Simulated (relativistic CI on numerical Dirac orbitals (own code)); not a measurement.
## Ac LXV: computed level list

These numbers are calculated, not measured: Dirac-Coulomb-Breit CI, separate exchange-only KLI orbitals for each configuration, model QED (radiative potential, 1s self-energy scaled to tabulated hydrogen-like ionisation energies), unscaled Slater integrals (own radial code, finite nucleus).

Configuration list (outside the closed core [Ne]): 3s²3p⁶3d⁷, 3s²3p⁵3d⁸, 3s²3p⁴3d⁹, 3s3p⁶3d⁸, 3p⁶3d⁹, 3s3p⁵3d⁹, 3s²3p⁶3d⁶4s, 3s²3p⁶3d⁶4p, 3s²3p⁴3d⁸4s, 3s²3p⁶3d⁶4d, 3s²3p⁴3d⁸4p, 3s²3p⁵3d⁷4s, 3s²3p⁶3d⁶4f, 3s²3p⁵3d⁷4p, 3s²3p⁶3d⁵4s², 3s3p⁶3d⁷4s. Levels of other configurations are missing.

The lowest level is 3s²3p⁶3d⁷ ⁴F9/2, with 54 % of that term; Hund's rules for 3s²3p⁶3d⁷ give ⁴F with J = 9/2, in agreement.

```csv
No.,Configuration,Term,J,E (eV),%,jj configuration (%)
1,3s²3p⁶3d⁷,⁴F,9/2,0.000,54,3d5/2^3 (100)
2,3s²3p⁶3d⁷,²P,3/2,16.872,49,3d5/2^3 (100)
3,3s²3p⁶3d⁷,²D,5/2,26.989,53,3d5/2^3 (99)
4,3s²3p⁶3d⁷,⁴F,7/2,162.509,82,3d3/2^3 3d5/2^4 (100)
5,3s²3p⁶3d⁷,⁴F,9/2,170.138,40,3d3/2^3 3d5/2^4 (99)
6,3s²3p⁶3d⁷,⁴P,3/2,175.711,37,3d3/2^3 3d5/2^4 (100)
7,3s²3p⁶3d⁷,⁴P,5/2,178.845,55,3d3/2^3 3d5/2^4 (99)
8,3s²3p⁶3d⁷,²P,1/2,179.730,51,3d3/2^3 3d5/2^4 (100)
9,3s²3p⁶3d⁷,²H,11/2,180.626,100,3d3/2^3 3d5/2^4 (100)
10,3s²3p⁶3d⁷,²F,7/2,191.046,61,3d3/2^3 3d5/2^4 (99)
11,3s²3p⁶3d⁷,²F,5/2,195.895,58,3d3/2^3 3d5/2^4 (99)
12,3s²3p⁶3d⁷,²D,3/2,220.371,89,3d3/2^3 3d5/2^4 (99)
13,3s²3p⁶3d⁷,⁴F,5/2,333.534,69,3d3/2^2 3d5/2^5 (100)
14,3s²3p⁶3d⁷,⁴P,3/2,339.469,37,3d3/2^2 3d5/2^5 (100)
15,3s²3p⁶3d⁷,²H,9/2,344.250,56,3d3/2^2 3d5/2^5 (100)
16,3s²3p⁶3d⁷,⁴P,1/2,346.468,51,3d3/2^2 3d5/2^5 (100)
17,3s²3p⁶3d⁷,²G,7/2,347.595,47,3d3/2^2 3d5/2^5 (99)
18,3s²3p⁶3d⁷,²D,5/2,380.520,64,3d3/2^2 3d5/2^5 (99)
19,3s²3p⁶3d⁷,²D,3/2,512.929,49,3d3/2 3d5/2^6 (100)
20,3p⁵3d⁸(3F),⁴G°,11/2,602.711,87,3p3/2^3 3d5/2^4 (99)
21,3p⁵3d⁸(1D),²D°,5/2,617.967,56,3p3/2^3 3d5/2^4 (100)
22,3p⁵3d⁸(1D),²F°,7/2,619.706,53,3p3/2^3 3d5/2^4 (99)
23,3p⁵3d⁸(3F),⁴F°,9/2,626.973,57,3p3/2^3 3d5/2^4 (100)
24,3p⁵3d⁸(1D),²P°,1/2,643.017,54,3p3/2^3 3d5/2^4 (99)
25,3p⁵3d⁸(3F),⁴D°,7/2,660.577,43,3p3/2^3 3d5/2^4 (98)
26,3p⁵3d⁸(1S),²P°,3/2,661.987,58,3p3/2^3 3d5/2^4 (99)
27,3p⁵3d⁸(3F),²D°,5/2,663.975,57,3p3/2^3 3d5/2^4 (99)
28,3p⁵3d⁸(1S),²P°,3/2,675.632,44,3p3/2^3 3d5/2^4 (98)
29,3p⁵3d⁸(3F),⁴G°,9/2,775.238,64,3p3/2^3 3d3/2^3 3d5/2^5 (100)
30,3p⁵3d⁸(3F),⁴F°,7/2,782.417,33,3p3/2^3 3d3/2^3 3d5/2^5 (100)
```

Energies count from the lowest computed level; ° marks odd parity. Percentages are summed over parent terms; the parents shown are those of the largest component, closed shells are left out there. Filled j subshells are mostly left out of the jj labels.

The mean weight of the leading LS term, summed over parents, in these 30 levels is 57 %, and that of the leading jj configuration (from the same eigenvectors) 99 %, so jj coupling describes them better and the LS labels are nominal.

At this charge energies of transitions that change n are usually good to better than 1 %, and those within a shell (Δn = 0) to a few per cent.

LS names give the leading component of a level, which can be under half, so a name can repeat, a term be missing and a line seem to break the LS rules.

Time and hardware: the calculation behind this took 1 s of wall time on one thread (processor not recorded).
